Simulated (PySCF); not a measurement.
Two species compared at the same levels of theory.

First species: C₆H₁₃NOSi.
SMILES: `C/N=C\[C@H](C)C(=O)C[SiH3]`

Second species: C4H8O3S.
Atom-mapped SMILES: `[CH3:1]/[CH:2]=[CH:3]/[CH2:4][S:5](=[O:6])(=[O:7])[OH:8]` (hydrogens: H9, H10, H11 on C1; H12 on C2; H13 on C3; H14, H15 on C4; H16 on O8)

Cartesian coordinates in Å at the GFN2-xTB level; atoms count from 1:
```xyz
16
C4H8O3S angstrom
C     -2.770    0.256   -0.238
C     -1.451    0.100    0.436
C     -0.456   -0.642   -0.027
C      0.878   -0.736    0.610
S      1.954    0.307   -0.403
O      1.660    1.692   -0.194
O      2.000   -0.192   -1.737
O      3.386    0.029    0.312
H     -2.930    1.304   -0.491
H     -3.576   -0.049    0.428
H     -2.816   -0.336   -1.148
H     -1.334    0.640    1.366
H     -0.555   -1.172   -0.963
H      0.907   -0.324    1.612
H      1.314   -1.728    0.567
H      3.780    0.861    0.578
```

Levels: PBE0/pcSseg-1 for dipole moment, HOMO energy, LUMO energy and HOMO–LUMO gap; GFN2-xTB for rotational constant A and rotational constant C. Geometries: GFN2-xTB. Each species is one conformer at its optimised geometry, gas phase, non-relativistic unless stated; the electronic structure was computed with PySCF and density fitting.

The conformers computed, where there is a choice (atom-mapped SMILES and torsion angles):
- `[CH3:1]/[N:2]=[CH:3]\[C@H:4]([CH3:5])[C:6](=[O:7])[CH2:8][SiH3:9]`: N2–C3–C4–C5 -114°, C3–C4–C6–O7 71°, C4–C6–C8–Si9 88°
- `[CH3:1]/[CH:2]=[CH:3]/[CH2:4][S:5](=[O:6])(=[O:7])[OH:8]`: C2–C3–C4–S5 -103°, C3–C4–S5–O6 72°, H–O8–S5–C4 -125°

(1) Which of the two has the higher rotational constant A, and by how much?

(2) Which of the two has the higher HOMO–LUMO gap, and by how much?

(3) Which of the two has the higher rotational constant C, and by how much?

(4) Which has the higher LUMO energy?

(5) Which has the higher HOMO energy?

## Answers

(1) The second: 3.958 GHz against 1.475 GHz, a difference of 2.483 GHz.

(2) The second: 7.36 eV against 5.89 eV, a difference of 1.47 eV.

(3) The second: 0.923 GHz against 0.739 GHz, a difference of 0.184 GHz.

(4) The second: -0.30 eV against -0.95 eV, a difference of 0.65 eV.

(5) The first: -6.84 eV against -7.66 eV, a difference of 0.82 eV.

On the first: A dipole of 3.47 D is allowed in C1, and pure rotational transitions are dipole-allowed. The dipole matches unit charges of opposite sign 0.72 Å apart (1 e·Å = 4.8032 D).

On the second: The dipole matches unit charges of opposite sign 0.72 Å apart (1 e·Å = 4.8032 D).

Of two timed runs behind this (PBE0/pcSseg-1 NMR shielding; inputs of 16 to 22 atoms), the shorter took 41 s of wall time and the longer 46 s, on one thread of Arm Neoverse N1 or Intel Xeon 6975P-C. The hosts were shared with other jobs.
